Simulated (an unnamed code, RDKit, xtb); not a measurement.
Species: sum formula Si$_{2}$H$_{4}$Cl$_{2}$ (charge 0, singlet). SMILES: [SiH3][SiH](Cl)Cl

Atoms: Si1, Si2, Cl3, Cl4, H5, H6, H7, H8. Bonds: Si1-Si2, Si1-H5, Si1-H6, Si1-H7, Si2-Cl3, Si2-Cl4, Si2-H8.

Optimised bond lengths (Å) and angles (degrees) at several levels: GFN-FF with xtb; MMFF94 with RDKit; PBE/def2-TZVP with the unnamed code; B3LYP-D3(BJ)/def2-TZVP with the unnamed code; wB97X-V/def2-TZVP with the unnamed code.

```tsv
coordinate	GFN-FF	MMFF94	PBE/def2-TZVP	B3LYP-D3(BJ)/def2-TZVP	wB97X-V/def2-TZVP
Si1-Si2	2.349	2.290	2.348	[?]	2.336
Si1-H5	1.455	1.490	1.495	[?]	1.484
Si1-H6	1.454	1.489	1.494	[?]	1.482
Si2-Cl3	2.082	2.049	2.070	[?]	2.053
Si2-H8	1.457	1.489	1.491	[?]	1.477
Si2-Si1-H5	120.0	111.2	109.3	109.3	109.3
Si2-Si1-H6	118.6	111.9	108.7	[?]	108.4
H5-Si1-H6	97.7	107.6	109.9	[?]	110.0
H5-Si1-H7	98.0	107.1	109.6	109.7	109.7
Si1-Si2-Cl3	113.3	112.1	109.2	109.1	109.1
```

Q: What belongs in the gaps?

A: 
- Si1-Si2, B3LYP-D3(BJ)/def2-TZVP: 2.339
- Si1-H5, B3LYP-D3(BJ)/def2-TZVP: 1.481
- Si1-H6, B3LYP-D3(BJ)/def2-TZVP: 1.480
- Si2-Cl3, B3LYP-D3(BJ)/def2-TZVP: 2.066
- Si2-H8, B3LYP-D3(BJ)/def2-TZVP: 1.475
- Si2-Si1-H6, B3LYP-D3(BJ)/def2-TZVP: 108.5
- H5-Si1-H6, B3LYP-D3(BJ)/def2-TZVP: 110.1
